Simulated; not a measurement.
Frontier orbitals of `CC[P+](CC)(CC)[In-]([F])([F])[F]`.

Z-matrix (Å, degrees):
```
C
C 1 1.523
H 1 1.091 2 109.8
H 1 1.092 2 111.8 3 -119.1
H 1 1.093 2 111.0 3 119.5
P 2 1.821 1 113.2 3 -178.7
H 2 1.093 1 110.2 3 -59.8
H 2 1.096 1 111.9 3 59.3
C 6 1.821 2 106.8 1 -68.7
C 6 1.820 2 106.8 1 177.3
In 6 2.578 2 112.0 1 54.3
C 9 1.523 6 113.2 2 177.3
H 9 1.096 6 107.7 2 -58.5
H 9 1.093 6 106.4 2 56.2
C 10 1.523 6 113.2 2 -68.8
H 10 1.093 6 106.4 2 170.1
H 10 1.096 6 107.7 2 55.5
F 11 1.965 6 103.8 2 110.6
F 11 1.965 6 103.8 2 -129.4
F 11 1.965 6 103.8 2 -9.4
H 12 1.093 9 111.0 6 -59.3
H 12 1.091 9 109.8 6 -178.8
H 12 1.092 9 111.8 6 62.1
H 15 1.091 10 109.8 6 -178.8
H 15 1.092 10 111.8 6 62.1
H 15 1.093 10 111.0 6 -59.3
```

The species carries charge 0 and has multiplicity 1. Correlated methods include outer-core shells of In, which these sets cover unevenly. In takes the def2 core potential. The structure was optimised at the PBE0-D4/def2-TZVP level. It is one conformer, not always the lowest. Basis def2-TZVPP.

Orbital energies of one run (eV). Highest occupied ones, from the top: -8.17, -9.22, -9.22, -9.32, -9.32, -9.33, -9.71, -9.71, -9.93, -10.20, -10.20, -10.56, -10.56, -10.89. Empty: -1.26, -0.45, -0.45, 0.07, 0.72, 0.72.

Problem. Which functional gave them?
A. r2SCANh
B. ωB97M-V
C. PBE
D. B3LYP

Solution. D. HOMO energies: B3LYP -8.17, r2SCANh -7.81, PBE -6.97, ωB97M-V -10.52 eV.

B3LYP here is the variant with VWN-RPA as its local correlation; programs differ in this.

Wall-clock times of runs on this molecule (26 atoms): PBE0-D4/def2-TZVPP single point, 2.6 s; B97M-V/def2-TZVPP single point, 3.9 s; wB97M-V/def2-TZVPP single point, 5.5 s; PBE0-D4/def2-TZVP relaxation, 39 s. They ran on one NVIDIA H100 GPU, with 11 threads of AMD EPYC 7R13. The hosts were shared, and the program was a development build.
